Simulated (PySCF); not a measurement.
Mo(C(NH2)Me)(CO)5, C7H5MoNO5 (singlet state).
Bonds: Mo1–C2, Mo1–C10, Mo1–C12, Mo1–C14, Mo1–C16, Mo1–C18, C2–C3, C2–N4, C10–O11, C12–O13, C14–O15, C16–O17, C18–O19. Hydrogens: H5, H6, H7 on C3; H8, H9 on N4.

Level of theory: TDDFT CAM-B3LYP/def2-SVPD, vertical, gas phase, core orbitals frozen in the response, def2 core potentials past Kr in PySCF. Isolated species at its PBE0-D3(BJ)/def2-SVP geometry, gas phase. Spin–orbit coupling is left out.

Orbital energies (eV): HOMO-3 -10.08, HOMO-2 -7.64, HOMO-1 -7.37, HOMO -7.26, LUMO -0.59, LUMO+1 -0.41, LUMO+2 -0.08.

Computed singlets:

```tsv
state	E (eV)	f
S1	3.29	0.0001
S2	3.50	0.0070
S3	3.58	0.012
S4	3.59	0.0033
S5	3.73	0.0027
S6	3.76	0.0006
S7	3.88	0.065
S8	3.96	0.015
S9	4.09	0.0006
S10	4.22	0.018
```

Problem. Assign a leading configuration to S1, S4, S5 and S6 and set E beside the orbital difference Δε.

Solution. 

```csv
state,leading configuration,weight,Δε (eV),E (eV),E − Δε (eV),f,other configurations
S1,HOMO→LUMO,0.92,6.68,3.29,-3.39,0.0001,–
S4,HOMO-1→LUMO+1,0.64,6.96,3.59,-3.37,0.0033,H-2→L (26%)
S5,HOMO-2→LUMO+1,0.72,7.23,3.73,-3.50,0.0027,H→L+2 (15%)
S6,HOMO-1→LUMO+2,0.70,7.29,3.76,-3.53,0.0006,H→L+3 (16%)
```

E − Δε runs from -3.53 to -3.37 eV. Among themselves, these states come in the order of their orbital differences.

H and L stand for HOMO and LUMO. The other states: S2 3.50 eV, f 0.0070, H→L+1 (52%), H-2→L+1 (15%), H→L+2 (11%); S3 3.58 eV, f 0.012, H→L+2 (28%), H→L+1 (27%), H-1→L (16%); S7 3.88 eV, f 0.065, H-1→L (43%), H→L+2 (41%), H-1→L+3 (8%); S8 3.96 eV, f 0.015, H-2→L (54%), H-1→L+1 (20%), H→L+4 (17%); S9 4.09 eV, f 0.0006, H→L+3 (75%), H-1→L+2 (18%); S10 4.22 eV, f 0.018, H-1→L+4 (35%), H-1→L+3 (33%), H-2→L+2 (20%).

Triplets, Tamm–Dancoff:

| state | E (eV) | λ (nm) | main configurations (H = HOMO, L = LUMO) |
| --- | --- | --- | --- |
| T1 | 3.14 | 395.3 | H→L+1 (82%) |
| T2 | 3.22 | 385.3 | H→L (52%), H-1→L+1 (21%), H-1→L (19%) |
| T3 | 3.22 | 384.8 | H-1→L (66%), H→L (14%) |
| T4 | 3.27 | 379.0 | H-1→L+1 (61%), H→L (22%) |

Summed over the main configurations (up to three a state, each over 8%) of all 10 singlets, the electron leaves HOMO with weight 3.74, HOMO-1 with weight 3.07 and HOMO-2 with weight 1.86.

The TDDFT CAM-B3LYP/def2-SVPD run behind this (19 atoms in its input) took 2.4 min (wall time) on 2 threads of Intel Xeon Platinum 8375C, with a peak memory of 3 GiB. The host was shared with other jobs, which can slow a run.
